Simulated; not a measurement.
Values are calculated unless marked as measured or tabulated.
Q: The mean radii <r> (bohr) of the occupied orbitals of an atom or ion are listed with their occupations. Code: a radial shooting solver on a logarithmic mesh with Libxc functionals. Model: scalar-relativistic Kohn-Sham, TASK exchange with Perdew-Wang LDA correlation, spin-polarised, spherical densities, finite nucleus; meta-GGA in the generalised Kohn-Sham scheme; Fermi nuclear charge, rms radius of each element as measured or else 0.836 A^(1/3) + 0.57 fm.

orbital  occ.      <r>
1s up       1  0.01281
1s down     1  0.01281
2s up       1  0.05373
2s down     1  0.05373
2p up       3  0.05067
2p down     3  0.05067
3s up       1   0.1387
3s down     1   0.1387
3p up       3   0.1440
3p down     3   0.1439
3d up       5   0.1313
3d down     5   0.1312
4s up       1   0.2991
4s down     1   0.2992
4p up       3   0.3239
4p down     3   0.3239
4d up       5   0.3352
4d down     5   0.3352
4f up       7   0.3277
4f down     7   0.3275
5s up       1   0.6163
5s down     1   0.6139
5p up       3   0.6959
5p down     3   0.6919
5d up       5   0.8083
5d down     5   0.8017
6s up       1    1.325
6p up       3    1.600
6p down     3    1.687
5f up       7    1.150
7s up       1    3.407
7s down     1    3.350
7p up       1    4.159

Name the element and its charge. Open shells, if any, are filled with parallel spins first.

A: Z = 96, curium, charge +1: Cm+ in [Xe] 4f14 5d10 5f7 6s1 6p6 7s2 7p1. The 1s radius gives Z: for a bare nucleus <r> = (2 gamma + 1)/(2Z) with gamma = sqrt(1 - (Z/c)^2), 0.01264 bohr for Z = 96, and screening makes it slightly larger (0.01281 here). The occupations add up to 95, and the charge is Z minus that.

The run behind this needed 0.39 s of wall time on one thread (processor not recorded).
